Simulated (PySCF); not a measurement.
Spinor energies of Bk⁶⁹⁺ (berkelium, charge +69)

Start: [Ar] 3d10. Calculated with PySCF 2.14 in an uncontracted even-tempered set (15 s from 25 bohr⁻², ratio 2.8; 13 p from 32 bohr⁻², ratio 2.8; 8 d from 32 bohr⁻², ratio 2.8; 3 f from 120 bohr⁻², ratio 3): generalised Hartree-Fock with the X2C-1e Hamiltonian and a Gaussian nucleus; one run each with spin-orbit coupling (SO) switched off, then screened by Boettger's factors.

```json
{"spinor shell": "1s1/2", "electrons": "2", "ε, spin-free (eV)": "-137137.9", "ε, screened SO (eV)": "-137034.3", "weight of nominal j (screened SO)": "1.000", "rms radius, screened SO (bohr)": "0.0140"}
{"spinor shell": "2s1/2", "electrons": "2", "ε, spin-free (eV)": "-30041.2", "ε, screened SO (eV)": "-30010.4", "weight of nominal j (screened SO)": "1.000", "rms radius, screened SO (bohr)": "0.0569"}
{"spinor shell": "2p1/2", "electrons": "2", "ε, spin-free (eV)": "-25403.9", "ε, screened SO (eV)": "-29154.6", "weight of nominal j (screened SO)": "1.000", "rms radius, screened SO (bohr)": "0.0474"}
{"spinor shell": "2p3/2", "electrons": "4", "ε, spin-free (eV)": "-25403.9", "ε, screened SO (eV)": "-24132.3", "weight of nominal j (screened SO)": "1.000", "rms radius, screened SO (bohr)": "0.0575"}
{"spinor shell": "3s1/2", "electrons": "2", "ε, spin-free (eV)": "-10931.7", "ε, screened SO (eV)": "-10923.3", "weight of nominal j (screened SO)": "1.000", "rms radius, screened SO (bohr)": "0.143"}
{"spinor shell": "3p1/2", "electrons": "2", "ε, spin-free (eV)": "-9623.0", "ε, screened SO (eV)": "-10548.2", "weight of nominal j (screened SO)": "1.000", "rms radius, screened SO (bohr)": "0.135"}
{"spinor shell": "3p3/2", "electrons": "4", "ε, spin-free (eV)": "-9623.0", "ε, screened SO (eV)": "-9299.3", "weight of nominal j (screened SO)": "1.000", "rms radius, screened SO (bohr)": "0.155"}
{"spinor shell": "3d3/2", "electrons": "4", "ε, spin-free (eV)": "-8604.3", "ε, screened SO (eV)": "-8753.0", "weight of nominal j (screened SO)": "1.000", "rms radius, screened SO (bohr)": "0.132"}
{"spinor shell": "3d5/2", "electrons": "6", "ε, spin-free (eV)": "-8604.3", "ε, screened SO (eV)": "-8504.3", "weight of nominal j (screened SO)": "1.000", "rms radius, screened SO (bohr)": "0.137"}
```

```json
{"quantity": "E (hartree)", "spin-free": "-27577.05154", "screened SO": "-27694.38231"}
{"quantity": "M_J", "spin-free": "0", "screened SO": "0"}
{"quantity": "⟨J²⟩", "spin-free": "0.000", "screened SO": "0.000"}
{"quantity": "⟨L²⟩", "spin-free": "0.000", "screened SO": "0.221"}
{"quantity": "⟨S²⟩", "spin-free": "0.000", "screened SO": "0.221"}
```

Breit and QED terms are absent; they matter most for the inner s and p1/2 levels.

Densities and radii are taken from the X2C orbitals without a picture-change correction, which distorts them close to the nucleus.

Without spin-orbit coupling the j labels of p, d and f shells carry no meaning; the spin-free column gives the mean over the occupied spinors of each nl shell.
